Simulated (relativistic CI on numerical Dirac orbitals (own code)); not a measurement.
## Electric-dipole transitions in Th³⁷⁺

Calculated at this level of theory: Dirac-Coulomb-Breit CI, separate exchange-only KLI orbitals for each configuration, model QED, unscaled Slater integrals (own radial code, finite nucleus).

CI space (outside the closed core [Ar] 3d10): 4s2 4p6 4d10 4f7, 4s2 4p6 4d9 4f8, 4s2 4p6 4d10 4f6 5s, 4s2 4p6 4d10 4f6 5p, 4s2 4p6 4d10 4f5 5s2, 4s2 4p5 4d10 4f8, 4s 4p6 4d10 4f8, 4s2 4p6 4d10 4f6 6s, 4p6 4d10 4f9. Levels of other configurations are missing.

```
λ vac (Å)                           Lower                              Upper   A (s⁻¹)  log gf  S velocity/length
   42.524    4s2 4p6 4d10 4f7 8S°_7/2 [1]   4s2 4p6 4d10 4f6 5s 4H_9/2 [367]  3.31e+06   -5.05               0.47
   43.629    4s2 4p6 4d10 4f7 8S°_7/2 [2]   4s2 4p6 4d10 4f6 5s 4H_9/2 [367]  4.07e+06   -4.93               0.74
   44.183    4s2 4p6 4d10 4f7 8S°_7/2 [2]   4s2 4p6 4d10 4f6 5s 6F_7/2 [354]  6.11e+06   -4.84               0.35
   44.286    4s2 4p6 4d10 4f7 4H°_9/2 [4]   4s2 4p6 4d10 4f6 5s 4G_7/2 [377]  2.14e+06   -5.30               1.21
   44.459    4s2 4p6 4d10 4f7 8S°_7/2 [2]   4s2 4p6 4d10 4f6 5s 4G_5/2 [348]  3.16e+06   -5.25               1.75
   44.546  4s2 4p6 4d10 4f7 6I°_15/2 [11]  4s2 4p6 4d10 4f6 5s 4K_15/2 [396]  4.95e+06   -4.63               0.24
   44.757    4s2 4p6 4d10 4f7 6D°_5/2 [3]   4s2 4p6 4d10 4f6 5s 6G_7/2 [360]  3.07e+06   -5.13               0.29
   45.051    4s2 4p6 4d10 4f7 6I°_7/2 [5]   4s2 4p6 4d10 4f6 5s 6H_9/2 [358]  2.78e+06   -5.07               1.30
   45.151  4s2 4p6 4d10 4f7 6I°_15/2 [11]  4s2 4p6 4d10 4f6 5s 4L_17/2 [373]  3.44e+06   -4.72               0.53
   45.587   4s2 4p6 4d10 4f7 6F°_9/2 [10]  4s2 4p6 4d10 4f6 5s 4H_11/2 [361]  2.29e+06   -5.07               0.96
   45.938   4s2 4p6 4d10 4f7 6D°_5/2 [13]   4s2 4p6 4d10 4f6 5s 4D_3/2 [362]  7.79e+06   -5.01               0.24
   46.589  4s2 4p6 4d10 4f7 6G°_11/2 [14]   4s2 4p6 4d10 4f6 5s 8F_9/2 [350]  2.90e+06   -5.02               0.35
   46.715  4s2 4p6 4d10 4f7 2I°_11/2 [44]  4s2 4p6 4d10 4f6 5s 4K_11/2 [391]  5.84e+06   -4.64               0.62
   46.736   4s2 4p6 4d10 4f7 4D°_7/2 [12]   4s2 4p6 4d10 4f6 5s 4F_5/2 [343]  6.77e+06   -4.88               0.22
   46.805    4s2 4p6 4d10 4f7 6I°_7/2 [5]   4s2 4p6 4d10 4f6 5s 6F_5/2 [337]  3.38e+06   -5.18               0.74
   46.923  4s2 4p6 4d10 4f7 4L°_15/2 [37]  4s2 4p6 4d10 4f6 5s 4L_17/2 [373]  3.82e+06   -4.64               0.92
   47.026   4s2 4p6 4d10 4f7 6D°_9/2 [15]   4s2 4p6 4d10 4f6 5s 8F_7/2 [347]  7.55e+06   -4.70               0.35
   47.053   4s2 4p6 4d10 4f7 6F°_9/2 [10]   4s2 4p6 4d10 4f6 5s 6F_7/2 [340]  1.07e+07   -4.55               0.26
   47.206  4s2 4p6 4d10 4f7 6H°_13/2 [16]  4s2 4p6 4d10 4f6 5s 6L_11/2 [345]  3.35e+06   -4.87               0.74
   47.362   4s2 4p6 4d10 4f7 4G°_9/2 [31]   4s2 4p6 4d10 4f6 5s 6F_9/2 [356]  6.13e+06   -4.69               0.51
   47.451  4s2 4p6 4d10 4f7 6G°_11/2 [14]   4s2 4p6 4d10 4f6 5s 6F_9/2 [341]  1.95e+07   -4.18               0.50
   47.813   4s2 4p6 4d10 4f7 6D°_5/2 [13]   4s2 4p6 4d10 4f6 5s 6F_5/2 [337]  4.64e+06   -5.02               3.65
   47.914   4s2 4p6 4d10 4f7 4G°_7/2 [18]   4s2 4p6 4d10 4f6 5s 6F_7/2 [340]  5.09e+06   -4.85               1.29
   48.032  4s2 4p6 4d10 4f7 2I°_11/2 [44]   4s2 4p6 4d10 4f6 5s 6F_9/2 [356]  7.13e+06   -4.61               0.81
   48.299    4s2 4p6 4d10 4f7 6D°_5/2 [3]   4s2 4p6 4d10 4f6 5s 6D_3/2 [329]  3.85e+06   -5.27               0.65
   48.522   4s2 4p6 4d10 4f7 4G°_9/2 [28]   4s2 4p6 4d10 4f6 5s 6F_7/2 [340]  5.62e+06   -4.80               0.72
   48.548  4s2 4p6 4d10 4f7 6H°_13/2 [16]  4s2 4p6 4d10 4f6 5s 4K_11/2 [335]  5.67e+06   -4.62               0.41
   48.563  4s2 4p6 4d10 4f7 4L°_19/2 [94]  4s2 4p6 4d10 4f6 5s 6K_17/2 [385]  7.33e+06   -4.33               0.56
   49.308  4s2 4p6 4d10 4f7 6I°_15/2 [27]  4s2 4p6 4d10 4f6 5s 6G_13/2 [334]  6.70e+06   -4.47               0.61
   50.246    4s2 4p6 4d10 4f7 6P°_3/2 [7]   4s2 4p6 4d10 4f6 5s 6D_1/2 [328]  1.57e+07   -4.92               0.59
```

Terms are leading LS components. Brackets give the number of a level in order of energy, since labels repeat. The list gives strong lines, with weight on those to low levels, among the lowest 400 of 8566 levels, so that lines to higher ones, which can be the strongest, are missing. Levels whose partners in the same complex of configurations lie outside the list can be far off, and so can their lines. Rates are taken at the computed energies, electric ones in the length gauge. A velocity-to-length ratio far from 1 marks an uncertain rate.

At this charge energies of transitions that change n are usually good to better than 1 %, and those within a shell (Δn = 0) to a few per cent. Terms inside the open d or f shell come out 10 to 20 % too wide with unscaled integrals.

LS names give the leading component of a level, which can be under half, so a name can repeat, a term be missing and a line seem to break the LS rules.

Run time: the run behind this took 13 s of wall time on one thread (processor not recorded).
